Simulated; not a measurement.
All-electron atom: W4+ in [Xe] 4f14 5d2.

All-electron calculation, scalar-relativistic Kohn-Sham, PBE, spin-polarised, spherical densities, finite nucleus; open shells are filled with parallel spins first (spin-orbit coupling, left out, can overturn this in heavy ions); Fermi nuclear charge, rms radius 5.3658 fm. Program: a radial shooting solver on a logarithmic mesh with Libxc functionals.

Energy parts (hartree):
part                       energy
total                 -16136.8181
kinetic                17774.3265
electron-nucleus      -39781.5093
Hartree                 6191.7935
exchange-correlation    -321.4288

Orbitals (lengths in bohr, moments of r in powers of bohr; <r^-3> diverges for s and p1/2; r(90%) holds 90 % of the orbital's charge):
orbital  occ.  eigenvalue (hartree)  <r^-3>  r(90%)
1s up       1             -2554.588       -  0.0334
1s down     1             -2554.588       -  0.0334
2s up       1             -442.2769       -   0.120
2s down     1             -442.2726       -   0.120
2p up       3             -387.0855   19750   0.113
2p down     3             -387.0821   19750   0.113
3s up       1             -103.0913       -   0.295
3s down     1             -103.0903       -   0.295
3p up       3             -86.73924    4404   0.301
3p down     3             -86.73799    4404   0.301
3d up       5             -67.90744   565.9   0.283
3d down     5             -67.90470   565.9   0.283
4s up       1             -22.53758       -   0.645
4s down     1             -22.53397       -   0.645
4p up       3             -17.17214    1023   0.695
4p down     3             -17.16882    1023   0.695
4d up       5             -10.36455   112.5   0.767
4d down     5             -10.36053   112.5   0.766
4f up       7              -2.82194   19.10    1.00
4f down     7              -2.81265   19.19   0.997
5s up       1              -4.50508       -    1.52
5s down     1              -4.46360       -    1.51
5p up       3              -3.17069   152.2    1.78
5p down     3              -3.11608   155.1    1.77
5d up       2              -1.62843   9.876    2.48
5d down     0              -1.56132   9.988    2.49
5f up       0              -0.64998  0.4646    4.92
6s up       0              -1.42496       -    3.46
6s down     0              -1.36893       -    3.46
6p up       0              -1.10157   28.71    4.07

The highest occupied level is 5d up at -44.312 eV. The density falls to 0.001 e/bohr^3 at r = 3.14 bohr. The electron density at the nucleus is 1.516e+06 e/bohr^3 (large components only). The spin density at the nucleus is -11.96 e/bohr^3 (1s -0.05, 2s -0.85, 3s 0.13, 4s 0.94, 5s -12.12). For comparison, the ionisation energy in NIST's Atomic Spectra Database is 51.6 eV (semi-empirical). In exact Kohn-Sham theory the highest level is minus the ionisation energy, but local and semilocal functionals leave it too shallow, through self-interaction and a potential that decays too fast; potentials with the right tail come closer.

Run time: the run behind this needed 0.4 s (wall time) on one thread (processor not recorded).
